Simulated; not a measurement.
Isolated molecules relaxed with PBE0-D4/def2-TZVP; ΔE leaves out vibrations. CCSD(T)/CBS adds triple-zeta CCSD(T) − MP2 to the extrapolated MP2 energy (def2 sets, frozen cores). This one scheme is used for every species. Elements past krypton have def2 core potentials. For W outer-core shells are correlated without core-valence functions, which leaves a few kJ/mol of doubt a bond. One conformer a species, not always the lowest.

Reaction (formal hydrolysis of a W–Cl bond): `C[O][W]([OH])([Cl])([O]C)([O]C)[O]C` + H₂O → `C[O][W]([OH])([OH])([O]C)([O]C)[O]C` + HCl

`C[O][W]([OH])([Cl])([O]C)([O]C)[O]C`:

Cartesian coordinates in Å:
```
C -1.018 2.656 -0.887
O -0.039 1.919 -0.213
W 0.306 0.131 0.153
O 1.238 -0.169 -1.497
Cl 0.750 -2.262 0.453
O 1.947 0.447 0.966
C 3.277 0.069 0.821
O -0.636 -0.011 1.748
C -1.517 -0.877 2.391
O -1.263 -0.413 -0.759
C -1.534 -1.230 -1.852
H -1.439 3.400 -0.206
H -1.814 1.993 -1.242
H -0.562 3.168 -1.738
H 1.490 -1.063 -1.737
H 3.560 0.107 -0.237
H 3.408 -0.952 1.192
H 3.911 0.750 1.395
H -1.005 -1.813 2.631
H -2.365 -1.095 1.733
H -1.874 -0.404 3.308
H -1.333 -2.274 -1.587
H -2.585 -1.128 -2.132
H -0.903 -0.952 -2.704
```

H₂O:

Z-matrix (Å, degrees):
```
O
H 1 0.960
H 1 0.960 2 105.1
```

`C[O][W]([OH])([OH])([O]C)([O]C)[O]C`:

Cartesian coordinates in Å:
```
C -0.668 2.577 0.608
O -1.026 1.270 0.296
W -0.007 -0.306 -0.062
O 1.011 -1.928 -0.319
O 1.357 0.885 -0.772
O 0.978 -0.103 1.533
C 2.333 -0.075 1.840
O -0.516 -0.588 -1.848
C 0.134 -1.045 -2.990
O -1.504 -1.181 0.642
C -2.814 -0.929 1.029
H -1.530 3.237 0.469
H -0.344 2.639 1.654
H 0.160 2.917 -0.024
H 1.626 -2.252 0.340
H 1.278 1.184 -1.680
H 2.867 0.567 1.131
H 2.466 0.306 2.855
H 2.770 -1.083 1.798
H 0.722 -1.937 -2.752
H -0.610 -1.284 -3.754
H 0.809 -0.278 -3.393
H -3.011 -1.414 1.990
H -3.507 -1.331 0.283
H -2.972 0.151 1.125
```

HCl:

Cartesian coordinates in Å:
```
Cl 0.054 0.635 -0.049
H -0.054 -0.635 0.049
```

```tsv
level	ΔE (kJ/mol)
MP2/def2-SVP	48.8
HF/def2-TZVPP	42.8
```

Q: What does CCSD(T)/CBS give? (An estimate is asked.)

A: the program gave: +57.2 kJ/mol. The listed levels differ from it by -8.4, -14.4 kJ/mol.

Largest T1 diagnostic among the species: 0.021, so the coupled-cluster value is less sure than usual.

In def2-TZVPP, CCSD(T) changes the Hartree–Fock value by +5.4 kJ/mol (the triples alone add +3.9 kJ/mol) and MP2 changes it by +20.8 kJ/mol. From BLYP to BHLYP (50 % exact exchange), in def2-TZVPP and without D4, ΔE moves by +3.2 kJ/mol.

CCSD(T)/CBS has its own doubt, a few kJ/mol and more with outer-core shells, so smaller differences from it don't rank the levels.

Wall times of runs on species here (2 to 25 atoms): PBE0-D4/def2-TZVP vibrational analysis (2 runs), 0.8 to 1.5 s each on 2 threads; PBE0-D4/def2-TZVPP single point (4 runs), 0.2 to 3.5 s each on 2 to 11 threads, plus one NVIDIA H100 GPU for 2 of the runs; CCSD(T)/def2-SVP single point (4 runs), 0.1 to 5.5 s each on 2 to 11 threads, plus one NVIDIA H100 GPU for 2 of the runs; PBE0-D4/def2-TZVP relaxation (4 runs), 0.65 to 61 s each on 2 to 11 threads, plus one NVIDIA H100 GPU for 2 of the runs; CCSD(T)/def2-TZVPP single point (4 runs), 0.25 to 83 s each on 2 to 11 threads, plus one NVIDIA H100 GPU for 2 of the runs. The processor was AMD EPYC 7R13 (where recorded). Some hosts were shared, and the program was a development build.
